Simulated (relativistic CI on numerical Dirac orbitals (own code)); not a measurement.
Electric-dipole transitions in Lv⁹⁹⁺

Computed by Dirac-Coulomb-Breit CI, separate exchange-only KLI orbitals for each configuration, model QED, unscaled Slater integrals (own radial code, finite nucleus).

Configuration list (outside the closed core [Ne]): 3s2 3p5, 3s2 3p4 3d, 3s 3p6, 3s 3p5 3d, 3s 3p4 3d2, 3p6 3d, 3s2 3p4 4s, 3s2 3p3 3d 4p, 3s2 3p4 4p, 3s 3p4 3d 4s, 3s2 3p4 4d, 3s2 3p4 4f, 3p6 4s, 3s 3p5 4s, 3p6 4p, 3s 3p5 4p, 3s2 3p4 5s, 3s2 3p3 4s 4p, 3s 3p5 4d, 3p5 3d 4p, 3s2 3p4 5p, 3s 3p5 4f, 3s2 3p4 5d, 3s2 3p4 5f, 3s2 3p4 5g, 3s 3p4 4s2, 3s2 3p4 6s, 3s2 3p4 6p, 3s2 3p3 3d2, 3s2 3p2 3d3, 3s 3p3 3d3, 3s2 3p2 3d2 4s, 3s2 3p2 3d2 4p, 3s2 3p2 3d2 4d, 3p5 3d2, 3p4 3d3, 3p4 3d2 4s, 3p4 3d2 4p, 3p4 3d2 4d, 3s2 3p3 3d 4s, 3s 3p3 3d2 4s, 3s2 3p2 3d 4s2, 3s2 3p2 3d 4s 4p, 3s2 3p2 3d 4s 4d, 3s2 3p3 4s2, 3s 3p3 3d 4s2, 3s2 3p2 4s2 4p, 3s2 3p2 4s2 4d, 3p5 3d 4s, 3p4 3d 4s2, 3p4 3d 4s 4p, 3p4 3d 4s 4d, 3s2 3p3 4p2, 3s2 3p2 3d 4p2, 3s 3p3 3d 4p2, 3s2 3p2 4s 4p2, 3s2 3p2 4p3, 3s2 3p2 4p2 4d. Double excitations out of closed p, d and f shells are left out; levels of such configurations are missing from the list, as are those of other unlisted configurations, and high levels can miss mixing partners. These lack a partner that the ground configuration has and come out too high: 3s2 3p4 4f, 3s 3p5 4p, 3s2 3p4 5s, 3s 3p5 4d, 3s2 3p4 5p.

```
λ vac (nm)                      Lower                       Upper   A (s⁻¹)  log gf  S velocity/length
   0.20289        3s2 3p5 2P°_3/2 [1]     3s2 3p4 4s 2P_3/2 [335]  5.50e+14    0.13               0.99
   0.29601    3s2 3p3 3d2 2G°_7/2 [8]    3s2 3p2 3d3 2F_5/2 [123]  4.90e+14    0.59               0.96
   0.29698   3s2 3p3 3d2 2G°_9/2 [29]    3s2 3p2 3d3 2F_7/2 [262]  4.96e+14    0.72               0.94
   0.29703  3s2 3p3 3d2 2H°_11/2 [21]    3s2 3p2 3d3 2G_9/2 [250]  4.81e+14    0.80               0.95
   0.29727      3s2 3p4 3d 2F_7/2 [4]    3s2 3p3 3d2 2D°_5/2 [88]  5.14e+14    0.61               0.98
   0.29746      3s2 3p4 3d 2D_3/2 [2]    3s2 3p3 3d2 4P°_1/2 [86]  5.41e+14    0.16               1.00
   0.29775     3s2 3p4 3d 4F_9/2 [13]   3s2 3p3 3d2 4D°_7/2 [161]  4.65e+14    0.69               0.98
   0.29782      3s2 3p4 3d 4D_5/2 [3]    3s2 3p3 3d2 4D°_3/2 [87]  3.97e+14    0.32               0.99
   0.29796   3s2 3p3 3d2 2F°_7/2 [26]    3s2 3p2 3d3 2F_7/2 [249]  3.36e+14    0.55               0.98
   0.29803      3s2 3p4 3d 2D_3/2 [6]    3s2 3p3 3d2 2D°_3/2 [90]  5.17e+14    0.44               1.01
   0.29818   3s2 3p3 3d2 2G°_9/2 [29]    3s2 3p2 3d3 2G_9/2 [256]  4.19e+14    0.75               0.98
   0.29828     3s2 3p4 3d 2D_5/2 [17]   3s2 3p3 3d2 2P°_3/2 [170]  4.88e+14    0.42               0.99
   0.29837     3s2 3p4 3d 2F_7/2 [12]   3s2 3p3 3d2 2D°_5/2 [159]  4.23e+14    0.53               0.99
   0.29843  3s2 3p3 3d2 2H°_11/2 [21]   3s2 3p2 3d3 2H_11/2 [244]  5.43e+14    0.94               0.99
   0.29855   3s2 3p3 3d2 2P°_3/2 [11]    3s2 3p2 3d3 2D_3/2 [126]  3.85e+14    0.31               0.99
   0.29867        3s2 3p5 2P°_3/2 [1]      3s2 3p4 3d 2P_1/2 [69]  6.02e+14    0.21               1.01
   0.29890      3s2 3p4 3d 2F_7/2 [4]    3s2 3p3 3d2 2F°_7/2 [85]  4.18e+14    0.65               1.01
   0.29908      3s2 3p4 3d 4D_5/2 [3]    3s2 3p3 3d2 2D°_5/2 [84]  2.09e+14    0.23               0.99
   0.29952     3s2 3p4 3d 4F_9/2 [13]   3s2 3p3 3d2 2G°_9/2 [156]  2.12e+14    0.46               1.01
   0.29954     3s2 3p4 3d 2F_7/2 [12]   3s2 3p3 3d2 2F°_7/2 [155]  2.76e+14    0.47               1.01
   0.29958     3s2 3p4 3d 2D_5/2 [17]   3s2 3p3 3d2 2F°_7/2 [168]  3.17e+14    0.53               1.01
   0.30002     3s2 3p4 3d 2D_5/2 [15]   3s2 3p3 3d2 2F°_7/2 [163]  2.74e+14    0.47               1.02
   0.30019  3s2 3p3 3d2 4G°_11/2 [40]   3s2 3p2 3d3 4H_13/2 [386]  2.74e+14    0.71               1.03
   0.30031        3s2 3p5 2P°_3/2 [1]      3s2 3p4 3d 2D_3/2 [68]  2.51e+14    0.13               1.01
   0.30071     3s2 3p4 3d 4F_9/2 [13]  3s2 3p3 3d2 2H°_11/2 [150]  2.34e+14    0.58               1.02
   0.30091        3s2 3p5 2P°_3/2 [1]      3s2 3p4 3d 2D_5/2 [67]  2.46e+14    0.30               1.02
   0.30112    3s2 3p3 3d2 2G°_7/2 [8]    3s2 3p2 3d3 2G_7/2 [115]  4.06e+14    0.64               1.00
   0.30173    3s2 3p3 3d2 2F°_5/2 [9]    3s2 3p2 3d3 4F_5/2 [113]  2.49e+14    0.31               0.99
    1.0980      3s2 3p4 3d 2F_7/2 [4]    3s2 3p3 3d2 2G°_9/2 [29]  8.12e+12    0.17               1.05
    1.0999        3s2 3p5 2P°_3/2 [1]      3s2 3p4 3d 2D_5/2 [17]  9.47e+12    0.01               1.06
```

Terms are leading LS components. Brackets give the number of a level in order of energy, since labels repeat. The list gives strong lines, with weight on those to low levels, among the lowest 400 of 10106 levels, so that lines to higher ones, which can be the strongest, are missing. Levels whose partners in the same complex of configurations lie outside the list can be far off, and so can their lines. Rates are taken at the computed energies, electric ones in the length gauge. A velocity-to-length ratio far from 1 marks an uncertain rate.

At this charge energies of transitions that change n are usually good to better than 1 %, and those within a shell (Δn = 0) to a few per cent.

(1) From the table, what is the radiative lifetime of 3s2 3p4 4s 2P_3/2?

Results:

(1) The listed rates from this level add up to about 5.50e+14 s⁻¹, 100 % of its decay; with all channels τ = 1.81e-15 s.

LS names give the leading component of a level, which can be under half, so a name can repeat, a term be missing and a line seem to break the LS rules.

The calculation behind this took 22 s (wall time) on one thread of Arm Neoverse N1. The host was shared, so the time is rough.
